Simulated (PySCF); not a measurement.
# Relativistic effects on the NMR shieldings of SMILES C=C(C)C=[Se], C$_{4}$H$_{6}$Se

Mapped SMILES: `[CH2:1]=[C:2]([CH3:3])[CH:4]=[Se:5]` (H(Xn): hydrogen on atom n). Ha(C1) is cis to C3; Hb(C1) is trans to C3.

Method: GIAO shieldings at PBE0/pcJ-1 (dyall-v2z on Se), isolated molecule, Gaussian nuclear model, PBE0-D3(BJ)/def2-SVP geometry; PySCF 2.14.0.

Equivalent atoms are averaged.

Isotropic shieldings, Schrödinger Hamiltonian:
```csv
atoms,σ (ppm)
Se5,-921
C1,39.9
C2,22.6
C3,163.5
C4,-91.7
Ha(C1),24.46
Hb(C1),25.69
H(C3),29.30
H(C4),19.34
```

(1) How do these values change with scalar relativity and with spin–orbit coupling?

(2) How much does spin–orbit coupling lower the total energy, and what happens to the HOMO–LUMO gap?

Answers

(1) 
```tsv
atoms	place against the nearest atom past Zn	scalar change	spin change	σ, full (ppm)
Se5	itself	-157	+412	-667
C1	3 bonds away	+0.4	-2.8	37.5
C2	2 bonds away	+0.1	-10.4	12.2
C3	3 bonds away	0.0	+1.9	165.5
C4	bonded	-2.0	+21.0	-72.6
Ha(C1)	4 bonds away	+0.01	-2.49	21.97
Hb(C1)	4 bonds away	+0.02	-3.28	22.42
H(C3)	4 bonds away	-0.01	-1.04	28.26
H(C4)	2 bonds away	-0.10	-7.82	11.42
```

Scalar change: spin-free X2C less non-relativistic. Spin change: spin–orbit X2C less spin-free X2C; at a heavy nucleus it also holds the spin-dependent field terms, which shield all compounds of the element alike (a few ppm at F already). Among H and C the largest spin change is at C4 (bonded): shielded by 21.0 ppm, so its chemical shift falls against a spin-free estimate.

(2) With screened-nuclear spin–orbit coupling the energy falls by 1.8 eV, nearly all of it in the cores of the heavy atoms; the gap goes from 3.33 to 3.34 eV.

Timing: 3 timed runs behind this (PBE0/pcJ-1 Se:dyall-v2z NMR shielding; inputs of 11 atoms) took 47 s to 3.7 min of wall time each, on one thread of Arm Neoverse V2. The hosts were shared with other jobs, which can slow a run.
